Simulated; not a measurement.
The numbers below are computed, except where a source is named.
Species: Hg4+. Configuration: [Xe] 4f14 5d8. Code: a radial shooting solver on a logarithmic mesh with Libxc functionals. Model: Dirac Kohn-Sham, LDA (Slater exchange, VWN5 correlation), spin-unpolarised, spherical densities, finite nucleus; open shells are shared between the two j in proportion to 2j + 1; Fermi nuclear charge, rms radius 5.4648 fm.

Unscreened Slater integrals over Kohn-Sham orbitals (eV). Large and small components are both included.

\begin{tabular}{lr}
integral & value \\ \hline
F0(5d5/2,5d5/2) & 18.084 \\
F2(5d5/2,5d5/2) & 9.5161 \\
F4(5d5/2,5d5/2) & 6.3631 \\
F0(5d5/2,5d3/2) & 18.344 \\
F2(5d5/2,5d3/2) & 9.6428 \\
G2(5d5/2,5d3/2) & 9.6289 \\
G4(5d5/2,5d3/2) & 6.4403 \\
F0(5d5/2,5p3/2) & 20.128 \\
F2(5d5/2,5p3/2) & 10.225 \\
G1(5d5/2,5p3/2) & 12.530 \\
G3(5d5/2,5p3/2) & 7.7960 \\
F0(5d5/2,5p1/2) & 20.712 \\
G3(5d5/2,5p1/2) & 7.1625 \\
F0(5d3/2,5d3/2) & 18.619 \\
F2(5d3/2,5d3/2) & 9.7919 \\
F0(5d3/2,5p3/2) & 20.511 \\
F2(5d3/2,5p3/2) & 10.537 \\
G1(5d3/2,5p3/2) & 13.096 \\
G3(5d3/2,5p3/2) & 8.1493 \\
F0(5d3/2,5p1/2) & 21.141 \\
G1(5d3/2,5p1/2) & 12.207 \\
F0(5p3/2,5p3/2) & 23.234 \\
F2(5p3/2,5p3/2) & 12.531 \\
F0(5p3/2,5p1/2) & 24.232 \\
G2(5p3/2,5p1/2) & 12.693 \\
F0(5p1/2,5p1/2) & 25.426 \\
\end{tabular}

Timing: the calculation behind this took 0.24 s of wall time on one thread of Intel Xeon Platinum 8259CL. The host was shared with other jobs, which can slow a run.
